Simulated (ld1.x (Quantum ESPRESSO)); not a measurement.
# A failed generation for plutonium

Input:

```
&input
   title='Pu', zed=94., rel=1, dft='PZ', iswitch=3,
   config='[Rn] 5f6 6d0 7s1.5 7p0.5',
   nld=4, rlderiv=3.90, eminld=-6.0, emaxld=5.0, deld=0.02
 /
 &inputp
   pseudotype=2, tm=.true., lloc=-1, rcloc=1.90,
   nlcc=.true.,
   file_pseudopw='Pu.UPF', file_wfcaegen='ae.wfc', file_wfcncgen='nc.wfc', file_beta='beta', file_chi='chi'
 /
4
6S  1  0   2.00   0.00  2.20  2.20  0.0
6P  2  1   6.00   0.00  2.00  2.00  0.0
6D  3  2   0.00   0.00  3.60  3.60  0.0
5F  4  3   6.00   0.00  1.25  1.25  0.0
 &test
   configts(1)='5f6 6s2 6p6 6d0 7s1.5 7p0.5'
 /
```

```bash
ld1.x < Pu.in > Pu.out
```

End of the output:

```
       Setting wfc to zero for this iteration
       (This warning will only be printed once per wavefunction)

       Warning: n=1, l=0 expected 0 nodes, found 1
       Setting wfc to zero for this iteration
       (This warning will only be printed once per wavefunction)

       Warning: n=2, l=0 expected 1 nodes, found 2
       Setting wfc to zero for this iteration
       (This warning will only be printed once per wavefunction)

       Warning: n=2, l=1 expected 0 nodes, found 1
       Setting wfc to zero for this iteration
       (This warning will only be printed once per wavefunction)

     [... 2 repeated lines left out ...]
       (This warning will only be printed once per wavefunction)

 %%%%%%%%%%%%%%%%%%%%%%%%%%%%%%%%%%%%%%%%%%%%%%%%%%%%%%%%%%%%%%%%%%%%%%%%%%%%%%
     Error in routine run_pseudo (1):
     Errors in PS-KS equation
 %%%%%%%%%%%%%%%%%%%%%%%%%%%%%%%%%%%%%%%%%%%%%%%%%%%%%%%%%%%%%%%%%%%%%%%%%%%%%%

     stopping ...
```

**Question.** Why did it fail, and what change makes it run?

**Answer.** The run stopped because the pseudo-atom solver did not find the valence states with the expected number of nodes, which is the usual sign of a ghost state. A run that differs only in the following succeeds: wave 6s (bound): rc 2.20 bohr becomes 6s (bound): rc 1.75 bohr. That file is no sound one, though. ld1.x takes every shell without a wave as core, so the model core holds the 7p, 7s electrons as well and exchange and correlation see them twice. This cancels in the reference configuration, but the file is broken for other ones, and its errors say nothing about a proper core correction. Other answers can fit too; this one was computed.

Of two timed runs behind this (1 unconverged or failed), the shorter lasted 1.3 s of wall time and the longer 6 s, on one thread (processor not recorded). The version of Quantum ESPRESSO was 7.5.
